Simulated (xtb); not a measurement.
xtb input (GFN2-xTB):

```bash
xtb mol.xyz --gfn 2 --sp --chrg -1 --uhf 0
```
mol.xyz:
```
2

Ba    -0.00000000    -0.00000000    -0.30023527
F      0.00000000     0.00000000     1.86813054
```

Output:

```
           -------------------------------------------------
          |                Calculation Setup                |
           -------------------------------------------------

           -------------------------------------------------
          |                 G F N 2 - x T B                 |
           -------------------------------------------------

        Reference                      10.1021/acs.jctc.8b01176
      * Hamiltonian:
        H0-scaling (s, p, d)           1.850000    2.230000    2.230000
        zeta-weighting                 0.500000
      * Dispersion:
        s8                             2.700000
        a1                             0.520000
        a2                             5.000000
        s9                             5.000000
      * Repulsion:
        kExp                           1.500000    1.000000
        rExp                           1.000000
      * Coulomb:
        alpha                          2.000000
        third order                    shell-resolved
        anisotropic                    true
        a3                             3.000000
        a5                             4.000000
        cn-shift                       1.200000
        cn-exp                         4.000000
        max-rad                        5.000000

          ...................................................
          :                      SETUP                      :
          :.................................................:
          :  # basis functions                  14          :
          :  # atomic orbitals                  13          :
          :  # shells                            5          :
          :  # electrons                        10          :
          :  max. iterations                   250          :
          :  Hamiltonian                  GFN2-xTB          :
          :  restarted?                      false          :
          :  GBSA solvation                  false          :
          :  PC potential                    false          :
          :  electronic temp.          300.0000000     K    :
          :  accuracy                    1.0000000          :
          :  -> integral cutoff          0.2500000E+02      :
          :  -> integral neglect         0.1000000E-07      :
          :  -> SCF convergence          0.1000000E-05 Eh   :
          :  -> wf. convergence          0.1000000E-03 e    :
          :  Broyden damping             0.4000000          :
          :  net charge                         -1          :
          :  unpaired electrons                  0          :
          ...................................................

 iter      E             dE          RMSdq      gap      omega  full diag
   1     -1.5705647 -0.157056E+01  0.109E+02    0.15       0.0  T
   2     -5.3314448 -0.376088E+01  0.171E+01    3.30       1.0  T
   3     -5.3900722 -0.586274E-01  0.137E+01    3.61       1.0  T
   4     -5.4092659 -0.191937E-01  0.148E+01    3.68       1.0  T
   5     -5.4150290 -0.576311E-02  0.650E+00    3.64       1.0  T
   6     -5.4206914 -0.566238E-02  0.225E+01    3.71       1.0  T
   7     -5.4220894 -0.139803E-02  0.176E+00    3.40       1.0  T
   8     -5.4230169 -0.927485E-03  0.714E-01    3.43       1.0  T
   9     -5.4230578 -0.408830E-04  0.228E-01    3.44       1.0  T
  10     -5.4230586 -0.792959E-06  0.443E-02    3.43       1.6  T
  11     -5.4230589 -0.359898E-06  0.415E-02    3.43       1.7  T
  12     -5.4230589 -0.974879E-08  0.245E-02    3.43       2.9  T
  13     -5.4230589 -0.498953E-08  0.354E-03    3.43      20.0  T
  14     -5.4230589 -0.479083E-11  0.366E-04    3.43     193.3  T
  15     -5.4230589 -0.281268E-10  0.895E-05    3.43     790.0  T

   *** convergence criteria satisfied after 15 iterations ***

         #    Occupation            Energy/Eh            Energy/eV
      -------------------------------------------------------------
         1        2.0000           -0.4608563             -12.5405
         2        2.0000           -0.1686194              -4.5884
         3        2.0000           -0.1686194              -4.5884
         4        2.0000           -0.1656885              -4.5086
         5        2.0000            0.0227005               0.6177 (HOMO)
         6                          0.1487387               4.0474 (LUMO)
         7                          0.1487387               4.0474
         8                          0.1810974               4.9279
         9                          0.1810974               4.9279
        10                          0.2567894               6.9876
       ...                                ...                  ...
        13                          0.5936547              16.1542
      -------------------------------------------------------------
                  HL-Gap            0.1260382 Eh            3.4297 eV
             Fermi-level            0.0857196 Eh            2.3325 eV

 SCC (total)                   0 d,  0 h,  0 min,  0.001 sec
 SCC setup                      ...        0 min,  0.000 sec (  3.546%)
 Dispersion                     ...        0 min,  0.000 sec (  1.572%)
 classical contributions        ...        0 min,  0.000 sec (  0.634%)
 integral evaluation            ...        0 min,  0.000 sec ( 16.915%)
 iterations                     ...        0 min,  0.001 sec ( 60.893%)
 molecular gradient             ...        0 min,  0.000 sec ( 13.083%)
 printout                       ...        0 min,  0.000 sec (  2.967%)

         :::::::::::::::::::::::::::::::::::::::::::::::::::::
         ::                     SUMMARY                     ::
         :::::::::::::::::::::::::::::::::::::::::::::::::::::
         :: total energy              -5.421607474551 Eh    ::
         :: gradient norm              0.026527317693 Eh/a0 ::
         :: HOMO-LUMO gap              3.429673927569 eV    ::
         ::.................................................::
         :: SCC energy                -5.423058929896 Eh    ::
         :: -> isotropic ES            0.174622214925 Eh    ::
         :: -> anisotropic ES         -0.001241449920 Eh    ::
         :: -> anisotropic XC          0.000742531148 Eh    ::
         :: -> dispersion             -0.000719533864 Eh    ::
         :: repulsion energy           0.001451455345 Eh    ::
         :: add. restraining           0.000000000000 Eh    ::
         :: total charge              -1.000000000000 e     ::
         :::::::::::::::::::::::::::::::::::::::::::::::::::::

           -------------------------------------------------
          |                Property Printout                |
           -------------------------------------------------

    * Orbital Energies and Occupations

         #    Occupation            Energy/Eh            Energy/eV
      -------------------------------------------------------------
         1        2.0000           -0.4608563             -12.5405
         2        2.0000           -0.1686194              -4.5884
         3        2.0000           -0.1686194              -4.5884
         4        2.0000           -0.1656885              -4.5086
         5        2.0000            0.0227005               0.6177 (HOMO)
         6                          0.1487387               4.0474 (LUMO)
         7                          0.1487387               4.0474
         8                          0.1810974               4.9279
         9                          0.1810974               4.9279
        10                          0.2567894               6.9876
        11                          0.2807049               7.6384
        12                          0.2807049               7.6384
        13                          0.5936547              16.1542
Note: The following floating-point exceptions are signalling: IEEE_UNDERFLOW_FLAG IEEE_DENORMAL
normal termination of xtb
      -------------------------------------------------------------
                  HL-Gap            0.1260382 Eh            3.4297 eV
             Fermi-level            0.0857196 Eh            2.3325 eV

     #   Z          covCN         q      C6AA      α(0)
     1  56 Ba       0.594    -0.411  4620.548   304.330
     2   9 F        0.594    -0.589    16.210     4.748

 Mol. C6AA /au·bohr⁶  :       4954.444130
 Mol. C8AA /au·bohr⁸  :    1453369.605882
 Mol. α(0) /au        :        309.077774

Wiberg/Mayer (AO) data.
largest (>0.10) Wiberg bond orders for each atom

 ---------------------------------------------------------------------------
     #   Z sym  total        # sym  WBO       # sym  WBO       # sym  WBO
 ---------------------------------------------------------------------------
     1  56 Ba   0.756 --     2 F    0.756
     2   9 F    0.756 --     1 Ba   0.756
 ---------------------------------------------------------------------------

Topologies differ in total number of bonds
Writing topology from bond orders to xtbtopo.mol

molecular dipole:
                 x           y           z       tot (Debye)
 q only:        0.000       0.000      -1.847
   full:        0.000      -0.000      -2.325       5.911
molecular quadrupole (traceless):
                xx          xy          yy          xz          yz          zz
 q only:        3.738       0.000       3.738       0.000       0.000      -7.476
  q+dip:        3.532       0.000       3.532      -0.000       0.000      -7.064
   full:        2.330       0.000       2.330       0.000       0.000      -4.660

           -------------------------------------------------
          | TOTAL ENERGY               -5.421607474551 Eh   |
          | GRADIENT NORM               0.026527317693 Eh/α |
          | HOMO-LUMO GAP               3.429673927569 eV   |
           -------------------------------------------------

------------------------------------------------------------------------
------------------------------------------------------------------------
 total:
 SCF:
```

This state (charge -1, singlet) is run at the relaxed geometry of the species with charge 0 and multiplicity 2.
